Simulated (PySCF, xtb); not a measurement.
In(Cl)2(Me)(SH2) (CH5Cl2InS), SMILES S.[Cl][In]([CH3])[Cl] (of its parts, which are bonded in the computed structure), neutral, multiplicity 1.

GFN2-xTB (xtb) at its own geometry gives an orbital gap of 3.87 eV and a dipole moment of 5.67 D.

The structure is a stationary point at B3LYP-D3(BJ)/def2-SVP. The structure was generated by enumeration; whether it is a known compound was not checked. The def2 effective core potentials stand for the cores of In; spin–orbit coupling is left out.

**Question.** What does B3LYP/def2-TZVP in PySCF give? (Estimate from the structure and the level; the computed values follow.)

**Answer.** gap 6.26 eV (levels -7.87 and -1.61 eV), dipole 4.84 D.
